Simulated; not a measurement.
`N/C=C\[SiH2]I` + CH₃OH → `CO/C=C/N` + `[SiH3]I`  (substitution at a C–Si bond)

Isolated molecules relaxed with PBE0-D4/def2-TZVP; ΔE leaves out vibrations. CCSD(T)/CBS adds triple-zeta CCSD(T) − MP2 to the extrapolated MP2 energy (def2 sets, frozen cores). This one scheme is used for every species. Double bonds are as drawn, so ΔE can hold a change between cis and trans. Elements past krypton have def2 core potentials. For I outer-core shells are correlated without core-valence functions, which leaves a few kJ/mol of doubt a bond. Each species was taken in one conformer, which may not be the lowest.

`N/C=C\[SiH2]I`:

Z-matrix (Å, degrees):
```
Si
I 1 2.482
C 1 1.824 2 111.5
H 1 1.482 2 106.7 3 -121.4
H 1 1.485 2 102.9 3 123.0
C 3 1.349 1 126.5 2 52.9
H 3 1.085 1 117.2 2 -127.4
N 6 1.357 3 127.0 1 -0.7
H 6 1.088 3 119.6 1 177.6
H 8 1.009 6 118.8 3 -18.7
H 8 1.003 6 118.2 3 -166.3
```

CH₃OH:

Cartesian coordinates in Å:
```
C -0.239 0.100 0.244
O 1.040 -0.147 -0.294
H -0.093 0.474 1.258
H -0.851 -0.809 0.301
H -0.792 0.860 -0.322
H 0.936 -0.479 -1.187
```

`CO/C=C/N`:

Z-matrix (Å, degrees):
```
C
O 1 1.401
H 1 1.098 2 111.3
H 1 1.089 2 106.8 3 119.2
H 1 1.098 2 111.3 3 -121.4
C 2 1.357 1 116.2 3 60.7
C 6 1.334 2 127.5 1 2.4
H 6 1.085 2 110.8 1 -179.4
N 7 1.405 6 124.2 2 172.9
H 7 1.083 6 121.3 2 -1.8
H 9 1.011 7 112.8 6 133.8
H 9 1.011 7 112.9 6 9.4
```

`[SiH3]I`:

Z-matrix (Å, degrees):
```
Si
I 1 2.439
H 1 1.481 2 108.4
H 1 1.481 2 108.5 3 -120.0
H 1 1.481 2 108.5 3 120.0
```

```csv
species,HF/def2-TZVPP energy (Eh)
`N/C=C\[SiH2]I`,-719.36622
CH₃OH,-115.09501
`CO/C=C/N`,-247.04437
`[SiH3]I`,-587.38584
```

Q: Work out ΔE.

A: ΔE = (-247.04437) + (-587.38584) − (-719.36622) − (-115.09501) = 0.03102 Eh = +19.5 kcal/mol. CCSD(T)/CBS gives +22.7 kcal/mol.

Largest T1 diagnostic among the species: 0.012.

In def2-TZVPP, CCSD(T) changes the Hartree–Fock value by +1.7 kcal/mol (the triples alone add +0.3 kcal/mol) and MP2 changes it by +4.2 kcal/mol. The D4 term adds +2.2 kcal/mol with B3LYP and +1.2 kcal/mol with PBE0; it sums over pairs of atoms, weighted by their polarisabilities, and B3LYP, whose exchange is more repulsive, gets the larger term.

B3LYP here is the variant with VWN-RPA as its local correlation; programs differ in this.

Wall-clock times of runs on species here (5 to 12 atoms): PBE0-D4/def2-TZVPP single point (4 runs), 1.2 to 4.7 s each; PBE0-D4/def2-TZVP relaxation (4 runs), 6 to 45 s each; PBE0-D4/def2-TZVP vibrational analysis (3 runs), 29 s to 2.2 min each; CCSD(T)/def2-TZVPP single point (4 runs), 6.5 s to 7.1 min each. They ran on 2 to 4 threads of Arm Neoverse V1 (where recorded). Some hosts were shared with other jobs. The program was a development build.
